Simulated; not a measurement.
The rutherfordium ion Rf2+, configuration [Rn] 5f14 7s2 (the NIST ground configuration).

Method: non-relativistic Kohn-Sham, BLYP, spin-unpolarised, spherical densities, point nucleus; relativity is left out, which matters for an element this heavy; computed with a radial shooting solver on a logarithmic mesh with Libxc functionals.

Energy parts (eV):
total: -934487.17
kinetic: 934350.28
electron-nucleus: -2215572.83
Hartree: 361254.19
exchange-correlation: -14518.82

Orbitals (lengths in bohr, moments of r in powers of bohr):
orbital  occ.  eigenvalue (eV)   <1/r>       <r^4>      <r>
1s          2        -129613.1   103.4   1.998e-07  0.01453
2s          2        -23057.88   24.66  0.00003064  0.06052
2p          6        -22402.65   24.71  0.00001885  0.05096
3s          2        -6058.287   9.817   0.0009483   0.1493
3p          6        -5728.597   9.791   0.0008121   0.1411
3d         10        -5112.091   9.758   0.0005047   0.1216
4s          2        -1638.431   4.557     0.01675   0.3117
4p          6        -1479.483   4.489     0.01678   0.3092
4d         10        -1181.212   4.357     0.01633   0.3015
4f         14        -762.5629   4.162     0.01410   0.2813
5s          2        -379.3913   2.195      0.2613   0.6230
5p          6        -312.9632   2.108      0.3032   0.6425
5d         10        -193.9635   1.915      0.4409   0.6931
6s          2         -68.0431  0.9270       6.646    1.390
5f         14         -49.3671   1.487       1.544   0.8790
6p          6         -48.9543  0.8292       10.49    1.542
6d          0         -21.3546  0.5971       42.36    2.112
7s          2         -17.1923  0.3768       209.5    3.310
7p          0         -12.9398  0.3239       385.3    3.845

The highest occupied level is 7s at -17.192 eV. The configuration is held as typed, so some empty levels lie below it. For comparison, the ionisation energy in NIST's Atomic Spectra Database is 23.84 eV (theoretical). In exact Kohn-Sham theory the highest level is minus the ionisation energy, but local and semilocal functionals leave it too shallow, through self-interaction and a potential that decays too fast; potentials with the right tail come closer. Summed over all electrons, <r^2> = 70.12 bohr^2, which gives a Langevin (diamagnetic) susceptibility term of -55.5 x 10^-6 cm^3/mol. The electron density at the nucleus is 8.153e+05 e/bohr^3. Virial ratio -V/T = 2.00015.

Run time: the calculation behind this took 0.3 s of wall time on one thread (processor not recorded).
